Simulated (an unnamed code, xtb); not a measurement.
# C2H5FO3S: 3 structures ranked

3 gas-phase structures of C2H5FO3S, from a drawn sample of its isomers (lower ones may exist). Each was relaxed with GFN2-xTB; where two conformers were screened, the lower at r2SCAN-D4/def2-SVP is listed:

A. `O=S(=O)(O)CCF`, a singlet
B. `C[C@H](F)S(=O)(=O)O`, a singlet
C. `COS(=O)(=O)CF`, a singlet

Problem. Estimate their order in r2SCAN-D4/def2-SVP energy at these geometries, lowest first.

Solution. Calculated order at r2SCAN-D4/def2-SVP: A (0.0), B (10.3), C (68.4) kJ/mol.

Energies above the lowest of each column, in kJ/mol; the last columns are at PBE-D3(BJ)/def2-SVP geometries (a dash: not run or not comparable):

```json
{"structure": "A", "GFN2-xTB": "0.0", "HF/STO-3G": "9.3", "r2SCAN-D4/def2-SVP": "0.0", "PBE-D3(BJ)/def2-SVP": "0.0", "CCSD(T)/def2-SVP + ΔMP2/def2-TZVPP": "0.0"}
{"structure": "B", "GFN2-xTB": "11.2", "HF/STO-3G": "0.0", "r2SCAN-D4/def2-SVP": "10.3", "PBE-D3(BJ)/def2-SVP": "9.3", "CCSD(T)/def2-SVP + ΔMP2/def2-TZVPP": "15.2"}
{"structure": "C", "GFN2-xTB": "39.6", "HF/STO-3G": "21.0", "r2SCAN-D4/def2-SVP": "68.4", "PBE-D3(BJ)/def2-SVP": "66.2", "CCSD(T)/def2-SVP + ΔMP2/def2-TZVPP": "–"}
```

CCSD(T)/def2-SVP + ΔMP2/def2-TZVPP puts A lowest of those it was run on; HF/STO-3G picks B. Some further structures that were screened fall inside this span and aren't listed. Flexible structures stand in one conformer each, not always the lowest. Frequencies (GFN2-xTB) were run for A, B alone. ΔMP2 is the change of the MP2 energy from the smaller to the larger basis.

Programs: unnamed code, xtb 6.7.1.

Wall time of the runs with 12 atoms in the input: unnamed code (13 runs), 0.26 to 38 s each. They ran on 2 threads of Arm Neoverse V1. The times give a sense of scale. The hosts were shared, and the unnamed code was a development build.
